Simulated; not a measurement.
Reactions of C₃H₈F₂OSi, SMILES `CC(C)O[SiH](F)F`.

Calculated with an electronic-structure code (gas phase, PBE0-D4/def2-TZVP geometries, no zero-point term in ΔE). CCSD(T)/CBS is the MP2 limit (def2-TZVPP, def2-QZVPP) plus CCSD(T) − MP2 in def2-TZVPP, frozen cores. This one scheme is used for every species. Functionals use def2-TZVPP. Each species was taken in one conformer, which may not be the lowest.

```
                                                       reaction  CCSD(T)/CBS(def2) (kJ/mol)
`CC(C)O[SiH](F)F` + `C[SiH2]C` → `C[SiH2][SiH](F)F` + `COC(C)C`                           ?
                     `CC(C)O[SiH](F)F` → `F[SiH2]F` + `CC(C)=O`                         194
          `CC(C)O[SiH](F)F` + `OBS` → `O[SiH](F)F` + `CC(C)OBS`                         -12
                           `CC(C)O[SiH](F)F` → `CCO[Si](C)(F)F`                         -44
                      `CC(C)O[SiH](F)F` → `O[SiH](F)F` + `C=CC`                          65
                        `CC(C)O[SiH](F)F` → `CC(C)O[Si]F` + H–F                           ?
```

Fill in the missing values. (Estimate.)

Computed: `CC(C)O[SiH](F)F` + `C[SiH2]C` → `C[SiH2][SiH](F)F` + `COC(C)C`: +222.0 kJ/mol; `CC(C)O[SiH](F)F` → `CC(C)O[Si]F` + H–F: +291.4 kJ/mol.

Largest T1 diagnostic: 0.013, for `OBS`.

Wall times of runs on species here: PBE0-D4/def2-TZVP vibrational analysis (9 runs), 1.2 s to 3.2 min each. They ran on 2 to 4 threads of AMD EPYC 9R45 or Arm Neoverse V2 (where recorded). Some shared hosts; development build.
